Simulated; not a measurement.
Program: an electronic-structure code.

Input:

```yaml
crystal:
  lattice:
    - [6.64, 0.0, 0.0]
    - [-3.32, 5.750409, 0.0]
    - [0.0, 0.0, 16.15]
  atoms:
    - { symbol: W, position: [0.02947868, 0.0206266, 0.15617996] }
    - { symbol: Se, position: [0.35800995, 0.17899141, 0.26145601] }
    - { symbol: Se, position: [0.35950676, 0.17748965, 0.05199631] }
    - { symbol: W, position: [0.02944898, 0.50735074, 0.1562464] }
    - { symbol: Se, position: [0.35814187, 0.6776248, 0.26144779] }
    - { symbol: Se, position: [0.35946008, 0.6805159, 0.05205445] }
    - { symbol: W, position: [0.52495556, 0.01182648, 0.15724242] }
    - { symbol: Se, position: [0.85882356, 0.17861256, 0.26147538] }
    - { symbol: Se, position: [0.85630513, 0.17748906, 0.05202996] }
    - { symbol: W, position: [0.51671035, 0.50754379, 0.15619297] }
    - { symbol: Se, position: [0.85860669, 0.67862553, 0.25435745] }
    - { symbol: Se, position: [0.85872254, 0.67856261, 0.05562157] }
    - { symbol: Se, position: [-0.14389017, 0.67774755, 0.39366803] }
basis:
  ecutwfc: 420.0
kpoints:
  mp_grid: { grid: [3, 3, 1] }
hamiltonian:
  xc: pbe
  dispersion: d3bj
scf:
  occupations: { method: fermi_dirac, width: 0.05 }
  lower_state_search: "off"
  max_iter: 55
neb:
  images: 2
  f_tol: 0.05
  max_iterations: 8
  order_check: false
  climbing: false
  final_atoms:
    - { symbol: W, position: [0.02495556, 0.01182648, 0.15724242] }
    - { symbol: Se, position: [0.35882356, 0.17861256, 0.26147538] }
    - { symbol: Se, position: [0.35630513, 0.17748906, 0.05202996] }
    - { symbol: W, position: [0.01671035, 0.50754379, 0.15619297] }
    - { symbol: Se, position: [0.35860669, 0.67862553, 0.25435745] }
    - { symbol: Se, position: [0.35872254, 0.67856261, 0.05562157] }
    - { symbol: W, position: [0.52947868, 0.0206266, 0.15617996] }
    - { symbol: Se, position: [0.85800995, 0.17899141, 0.26145601] }
    - { symbol: Se, position: [0.85950676, 0.17748965, 0.05199631] }
    - { symbol: W, position: [0.52944898, 0.50735074, 0.1562464] }
    - { symbol: Se, position: [0.85814187, 0.6776248, 0.26144779] }
    - { symbol: Se, position: [0.85946008, 0.6805159, 0.05205445] }
    - { symbol: Se, position: [0.35610983, 0.67774755, 0.39366803] }
  n_images: 5
```

Command:

```bash
$ dft run input.yaml --threads 4 --pin off --max-ram 10240MiB --backend cpu --events-out ev --progress --plain --runs-dir out
```

Question: What does the program answer?

Answer: The program refused the input.

```
Error: YAML parse error: error: line 51 column 3: unknown field `n_images`, expected one of images, spring, climbing, order_check, relax_end_points, f_tol, exx_force_gate, max_iterations, max_displacement, density_extrapolation, optimiser, initial_path, freeze_fraction, magnetization_jump, magnetization_bend, levels_near_fermi, parallel_images, constraints, final_atoms
  --> <input>:51:3
   |
49 |     - { symbol: Se, position: [0.85946008, 0.6805159, 0.05205445] }
50 |     - { symbol: Se, position: [0.35610983, 0.67774755, 0.39366803] …
51 |   n_images: 5
   |   ^ unknown field `n_images`, expected one of images, spring, climbing, order_check, relax_end_points, f_tol, exx_force_gate, max_iterations, max_displacement, density_extrapolation, optimiser, initial_path, freeze_fraction, magnetization_jump, magnetization_bend, levels_near_fermi, parallel_images, constraints, final_atoms
52 | checkpoint: { write: ck, compress: false, write_wavefunctions: fals…
```

Timing: the PBE-D3(BJ) path search behind this (13 atoms in its input) lasted 0.03 s of wall time on 4 threads of AMD EPYC 7B13 (Zen 3). The host was shared, so the time is rough. The program was a development build.
